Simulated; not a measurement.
Relaxation of CH₃BF₃O₂ (10 atoms, charge 0, multiplicity 2), to a largest force component of 0.03 eV/Å in at most 50 steps.

Theory: UKS B3LYP-D4/6-31G* in the program.

```xyz
10
Properties=species:S:1:pos:R:3
B -0.016 -0.247 -0.151
H -0.304 0.015 0.980
O 1.303 -0.249 -0.468
H 1.437 -0.479 -1.402
O -0.946 -0.544 -1.113
H -1.849 -0.513 -0.765
C 0.005 0.068 3.275
F -0.683 -0.975 3.730
F 1.300 -0.077 3.526
F -0.456 1.202 3.793
```

Q: Where does it end, and by what steps?

A: The run ended unconverged. The force dipped under the threshold on the way, but the program's further checks kept it going. After 49 steps the energy has fallen by 0.162 eV; H2 moved furthest, 2.08 Å.

| step | energy less start (eV) | largest force component (eV/Å) | accepted |
| --- | --- | --- | --- |
| 0 | 0.0000 | 0.247 | yes |
| 2 | -0.0278 | 0.036 | yes |
| 4 | -0.0282 | 0.010 | yes |
| 6 | -0.0292 | 0.067 | yes |
| 8 | -0.0310 | 0.158 | yes |
| 10 | -0.0345 | 0.271 | yes |
| 12 | -0.0446 | 0.388 | yes |
| 14 | -0.0692 | 0.490 | yes |
| 16 | -0.0844 | 0.535 | yes |
| 18 | -0.0958 | 0.075 | yes |
| 20 | -0.0973 | 0.127 | yes |
| 22 | -0.0989 | 0.020 | yes |
| 24 | -0.0999 | 0.037 | yes |
| 26 | -0.1008 | 0.054 | yes |
| 28 | -0.1020 | 0.207 | yes |
| 30 | -0.1056 | 0.087 | yes |
| 32 | -0.1082 | 0.097 | yes |
| 34 | -0.1112 | 0.343 | yes |
| 36 | -0.1224 | 0.260 | yes |
| 38 | -0.1362 | 0.331 | yes |
| 40 | -0.1455 | 0.178 | yes |
| 42 | -0.1520 | 0.171 | yes |
| 44 | -0.1584 | 0.036 | yes |
| 46 | -0.1594 | 0.034 | yes |
| 48 | -0.1619 | 0.090 | yes |
| 49 | -0.1618 | 0.135 | no |

```xyz
10
Properties=species:S:1:pos:R:3
B -0.504 0.113 -0.308
H -1.465 0.780 -0.570
O 0.621 0.751 0.116
H 1.322 0.114 0.330
O -0.498 -1.250 -0.416
H -1.351 -1.588 -0.721
C 0.437 0.111 3.149
F -0.742 -0.358 2.754
F 1.436 -0.583 2.600
F 0.535 0.110 4.472
```

Time of the run: 110 s on 4 threads of Arm Neoverse V1, on a shared host, peak memory 0.34 GiB.
